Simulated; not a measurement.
Th I, configuration [Rn] 6d2 7s1 7p1 (not the ground configuration). Calculated with a radial shooting solver on a logarithmic mesh with Libxc functionals: scalar-relativistic Kohn-Sham, PBEsol, spin-polarised, spherical densities, finite nucleus; open shells are filled with parallel spins first (spin-orbit coupling, left out, can overturn this in heavy ions); Fermi nuclear charge, rms radius 5.7848 fm.

Normalised radial functions P(r) = r R(r), r in bohr:

r,6s up,6s down,6p up
0.0005596,0.0414,0.0417,0.0008
0.0007769,0.0518,0.0522,0.0013
0.001078,0.0643,0.0647,0.0022
0.001497,0.0786,0.0791,0.0037
0.002078,0.0940,0.0947,0.0062
0.002885,0.1093,0.1101,0.0105
0.004005,0.1214,0.1223,0.0175
0.005604,0.1256,0.1266,0.0290
0.00778,0.1146,0.1154,0.0465
0.0108,0.0802,0.0807,0.0717
0.01499,0.0163,0.0164,0.1043
0.02081,-0.0726,-0.0731,0.1386
0.02889,-0.1592,-0.1603,0.1584
0.04011,-0.1871,-0.1885,0.1351
0.05568,-0.0940,-0.0947,0.0409
0.07729,0.1113,0.1122,-0.1107
0.1073,0.2647,0.2666,-0.2170
0.1489,0.1308,0.1317,-0.1255
0.2068,-0.2405,-0.2422,0.1573
0.2893,-0.3365,-0.3389,0.3045
0.4016,0.1424,0.1435,0.0075
0.5575,0.5463,0.5502,-0.4158
0.774,0.1291,0.1294,-0.3193
1.074,-0.6959,-0.7012,0.3231
1.492,-0.9697,-0.9733,0.8267
2.07,-0.6067,-0.6015,0.7632
2.874,-0.1980,-0.1905,0.3909
3.99,-0.0320,-0.0297,0.1143
5.539,-0.0021,-0.0019,0.0171
7.689,0.0000,0.0000,0.0011
10.67,0.0000,0.0000,0.0000
14.82,0.0000,0.0000,0.0000

6s up: eigenvalue -47.143 eV, 5 radial nodes at r = 0.0160, 0.0655, 0.168, 0.372, 0.815 bohr, <r> = 1.54 bohr, 90 % of the charge inside 2.18 bohr. 6s down: eigenvalue -46.692 eV, 5 radial nodes at r = 0.0160, 0.0655, 0.168, 0.372, 0.814 bohr, <r> = 1.53 bohr, 90 % of the charge inside 2.17 bohr. 6p up: eigenvalue -24.766 eV, 4 radial nodes at r = 0.0613, 0.174, 0.404, 0.925 bohr, <r> = 1.88 bohr, 90 % of the charge inside 2.71 bohr.

Cost: the calculation behind this needed 0.26 s of wall time on one thread (processor not recorded).
